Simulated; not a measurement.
Q: Name a neutral molecule of C, F, Ga, S and H with HOMO energy (PBE/def2-TZVPP) between -6.70 and -6.40 eV and LUMO energy (ωB97M-V/def2-TZVPP) between 0.75 and 1.05 eV (PBE0-D4/def2-TZVP geometry).

A: `C[CH2][Ga]([F])[SH]` (-6.59 eV, 0.99 eV); `[CH3][Ga]([F])[SH]` (-6.64 eV, 0.99 eV). Other molecules can fit too; these were computed, each in one conformer that needn't be the lowest.

Wall-clock times of runs on species here: PBE0-D4/def2-TZVP vibrational analysis (2 runs), 93 s to 3.8 min each. They ran on 4 threads of Arm Neoverse V1 (where recorded). Some shared hosts; development build.
